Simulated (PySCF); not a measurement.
Gas-phase reaction: CF3Br + 3 F + CH = HBr + C2F6

Method: PySCF energies (xtb for GFN2) plus ideal-gas RRHO corrections (1 bar). † marks an energy on the PBE0/def2-TZVP geometry and frequencies; other levels use their own. Open shells (unrestricted): F (multiplicity 2, electronic degeneracy 6), CH (multiplicity 2, electronic degeneracy 4); the rest are closed-shell singlets. GFN2 has no spin-polarisation term. Spin-orbit splitting is ignored; it lowers the true energy and changes the entropy of F, CH. Br: all electrons, no relativistic terms. The harmonic model lacks anharmonicity and excited electronic states, which grow with temperature; levels with a mode under 35 cm⁻¹ are left out. Internal rotation in C2F6 is treated as a harmonic vibration of one conformer, which makes the entropy rough. Warning, spin contamination: CH (PBE/def2-SVP, PBE/def2-TZVP†, PBE0/def2-SVP†, PBE0/def2-TZVP, LDA/def2-TZVP†, ωB97M-V/def2-TZVP†, ωB97X-V/def2-TZVP†).

| level | ΔE electronic, kJ | ΔH°(298 K), kJ | ΔS°(298 K), J/K | ΔG°(2500 K), kJ |
|---|---|---|---|---|
| GFN2-xTB | -1580 | -1560 | -422 | -494 |
| PBE/def2-SVP | -1736 | -1711 | -429 | -623 |
| PBE/def2-TZVP† | -1659 | -1633 | -432 | -535 |
| PBE0/def2-SVP† | -1650 | -1624 | -432 | -526 |
| PBE0/def2-TZVP | -1590 | -1565 | -432 | -466 |
| LDA/def2-TZVP† | -1979 | -1953 | -432 | -855 |
| ωB97M-V/def2-TZVP† | -1597 | -1572 | -432 | -473 |
| ωB97X-V/def2-TZVP† | -1599 | -1573 | -432 | -475 |
ΔH° is lowest at LDA/def2-TZVP† and highest at GFN2-xTB. No reference value is set beside these.
